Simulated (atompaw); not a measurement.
## Plane-wave convergence, PAW (atompaw) potential for nickel

Ni (Z = 28), PAW, made with atompaw 4.2.0.5 (PBE, non-relativistic). Core [Ne], reference 3s2 3p6 3d8 4s2 4p0. Waves: 3s (bound): rc 0.85 bohr; 4s (bound): rc 1.15 bohr; 3p (bound): rc 1.15 bohr; 4p (bound, empty): rc 1.70 bohr; 3d (bound): rc 1.70 bohr; 3d channel at 0.3 Ry: rc 1.20 bohr. Local part: troulliermartins scheme with l = 3 at 0 Ry, radius 1.15 bohr. Core correction: smooth core density matched at 1.55 bohr. Augmentation charge: sinc compensation charge, radius 1.40 bohr; PAW radius 1.70 bohr; waves and projectors: custom rrkj vanderbiltortho.

The pseudo-atom Hamiltonian at the reference potential is diagonalised in spherical Bessel functions j_l(qr) that vanish at 20 bohr, with q² up to the cutoff. All-electron valence levels (Ry): 3s -7.9416, 4s -0.4060, 3p -5.1971, 4p -0.0926, 3d -0.6775.

**Question.** How do the lowest levels (Ry) of each channel move with the cutoff, and are there ghosts?

**Answer.**

| cutoff (Ry) | s #1 | s #2 | p #1 | p #2 | d #1 | d #2 | f #1 | Σ f·Δε (mRy) |
| --- | --- | --- | --- | --- | --- | --- | --- | --- |
| 8 | -6.5968 | -0.2645 | -0.0902 | 0.0488 | 0.0398 | 0.0850 | 0.1123 | 39352.9 |
| 21 | -7.7826 | -0.3639 | -0.8326 | -0.0925 | -0.6261 | 0.0628 | 0.1123 | 27000.7 |
| 40 | -7.9293 | -0.3979 | -5.0837 | -0.0926 | -0.6771 | 0.0626 | 0.1123 | 724.6 |
| 70 | -7.9406 | -0.4058 | -5.1960 | -0.0926 | -0.6774 | 0.0625 | 0.1123 | 9.9 |
| 110 | -7.9415 | -0.4059 | -5.1970 | -0.0926 | -0.6775 | 0.0625 | 0.1123 | 1.5 |
| 200 | -7.9417 | -0.4060 | -5.1972 | -0.0926 | -0.6775 | 0.0625 | 0.1123 | 0.2 |
| 400 | -7.9417 | -0.4060 | -5.1972 | -0.0926 | -0.6775 | 0.0625 | 0.1123 | 0.0 |

Result: no extra level below or beside the all-electron valence levels (s, p, d, f tested); 10 mRy is reached at 70 Ry and 1 mRy at 160 Ry.

The atompaw run behind this needed 0.94 s on one thread (processor not recorded).
